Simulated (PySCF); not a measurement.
Isomers of C6H9FO2, one GFN2-xTB conformer each. Single-point energies are computed at PBE0/pcSseg-1 (PySCF, gas phase, no added dispersion term), electronic only.

```
                  SMILES  GFN2-xTB relative energy (kcal/mol)
        COC1(C(=O)F)CCC1                                 11.1
     COC1=C[C@@H](F)COC1                                 10.5
     C=C[C@H](CF)C(=O)OC                                 13.7
CO[C@@H]1C[C@]1(C)C(=O)F                                 13.1
      C=C[C@](C)(CF)OC=O                                 17.7
       CC/C(=C\C(=O)F)OC                                  6.6
CO[C@@H]1CC[C@@H]1C(=O)F                                  9.8
        O=C1CCOC[C@H]1CF                                  0.0
```

Conformers: `[CH3:1][O:2][C:3]1([C:4](=[O:5])[F:6])[CH2:7][CH2:8][CH2:9]1` with C1–O2–C3–C4 -66°, O2–C3–C4–O5 -4°, O2–C3–C7–C8 123°, C3–C7–C8–C9 -9°, C7–C8–C9–C3 10°, O2–C3–C9–C8 -128°; `[CH3:1][O:2][C:3]1=[CH:4][C@@H:5]([F:6])[CH2:7][O:8][CH2:9]1` with C1–O2–C3–C4 -3°, C3–C4–C5–F6 -136°, C4–C5–C7–O8 48°, C5–C7–O8–C9 -66°, C7–O8–C9–C3 48°; `[CH2:1]=[CH:2][C@H:3]([CH2:4][F:5])[C:6](=[O:7])[O:8][CH3:9]` with C1–C2–C3–C4 -131°, C2–C3–C4–F5 169°, C2–C3–C6–O7 75°, C3–C6–O8–C9 178°; `[CH3:1][O:2][C@@H:3]1[CH2:4][C@:5]1([CH3:6])[C:7](=[O:8])[F:9]` with C1–O2–C3–C4 151°, C4–C5–C7–O8 161°; `[CH2:1]=[CH:2][C@:3]([CH3:4])([CH2:5][F:6])[O:7][CH:8]=[O:9]` with C1–C2–C3–C4 52°, C2–C3–C5–F6 60°, C2–C3–O7–C8 177°, C3–O7–C8–O9 -2°; `[CH3:1][CH2:2]/[C:3](=[CH:4]\[C:5](=[O:6])[F:7])[O:8][CH3:9]` with C1–C2–C3–C4 81°, C3–C4–C5–O6 179°, C2–C3–O8–C9 178°; `[CH3:1][O:2][C@@H:3]1[CH2:4][CH2:5][C@@H:6]1[C:7](=[O:8])[F:9]` with C1–O2–C3–C4 -177°, C5–C6–C7–O8 152°, O2–C3–C4–C5 -134°, C3–C4–C5–C6 13°, C4–C5–C6–C7 102°, O2–C3–C6–C5 130°; `[O:1]=[C:2]1[CH2:3][CH2:4][O:5][CH2:6][C@H:7]1[CH2:8][F:9]` with C6–C7–C8–F9 -63°, O1–C2–C3–C4 123°, C2–C3–C4–O5 56°, C3–C4–O5–C6 -62°, C4–O5–C6–C7 62°.

Task: What does PBE0/pcSseg-1 give for the same structures?

Result: 
| SMILES | PBE0/pcSseg-1 E (Eh) | PBE0/pcSseg-1 (kcal/mol) | GFN2-xTB (kcal/mol) | point group |
| --- | --- | --- | --- | --- |
| CC/C(=C\C(=O)F)OC | -483.75778 | 0.0 | 6.6 | C1 |
| O=C1CCOC[C@H]1CF | -483.74958 | 5.1 | 0.0 | C1 |
| C=C[C@H](CF)C(=O)OC | -483.74116 | 10.4 | 13.7 | C1 |
| CO[C@@H]1CC[C@@H]1C(=O)F | -483.73879 | 11.9 | 9.8 | C1 |
| CO[C@@H]1C[C@]1(C)C(=O)F | -483.73786 | 12.5 | 13.1 | C1 |
| COC1(C(=O)F)CCC1 | -483.73643 | 13.4 | 11.1 | C1 |
| C=C[C@](C)(CF)OC=O | -483.73319 | 15.4 | 17.7 | C1 |
| COC1=C[C@@H](F)COC1 | -483.71825 | 24.8 | 10.5 | C1 |

GFN2-xTB puts O=C1CCOC[C@H]1CF lowest instead; measured from each level's own lowest isomer, the values differ by up to 14.3 kcal/mol (COC1=C[C@@H](F)COC1: 10.5 against 24.8). As drawn, the lowest has a C=O bond, which the highest lacks. Neighbours under 2.5 kcal/mol apart (C=C[C@H](CF)C(=O)OC and CO[C@@H]1CC[C@@H]1C(=O)F; CO[C@@H]1CC[C@@H]1C(=O)F and CO[C@@H]1C[C@]1(C)C(=O)F; CO[C@@H]1C[C@]1(C)C(=O)F and COC1(C(=O)F)CCC1; COC1(C(=O)F)CCC1 and C=C[C@](C)(CF)OC=O) can change places with a better method, another conformer or zero-point energy.

Task: Which frontier levels, dipoles and rotational constants go with these structures?

Result: 
```tsv
SMILES	HOMO (eV, PBE0/pcSseg-1)	LUMO (eV)	dipole (D)	A, B, C (MHz)
CC/C(=C\C(=O)F)OC	-7.49	-1.25	4.81	2102, 1216, 826.0
O=C1CCOC[C@H]1CF	-7.50	-0.84	1.87	2511, 1311, 925.6
C=C[C@H](CF)C(=O)OC	-7.76	-0.42	2.29	1749, 1308, 906.0
CO[C@@H]1CC[C@@H]1C(=O)F	-7.70	-0.49	3.44	1916, 1732, 1150
CO[C@@H]1C[C@]1(C)C(=O)F	-7.61	-0.39	3.46	2012, 1528, 1233
COC1(C(=O)F)CCC1	-7.77	-0.56	2.85	2016, 1767, 1166
C=C[C@](C)(CF)OC=O	-7.88	-0.26	1.90	2591, 1233, 1038
COC1=C[C@@H](F)COC1	-6.83	0.54	2.03	2538, 1240, 873.4
```

Run times: 8 timed runs behind this (PBE0/pcSseg-1 NMR shielding; inputs of 18 atoms) needed 22 s to 2 min of wall time each (median 40 s), on one thread of various Arm Neoverse and Intel Xeon processors (where recorded). Some hosts were shared, so the times are rough.
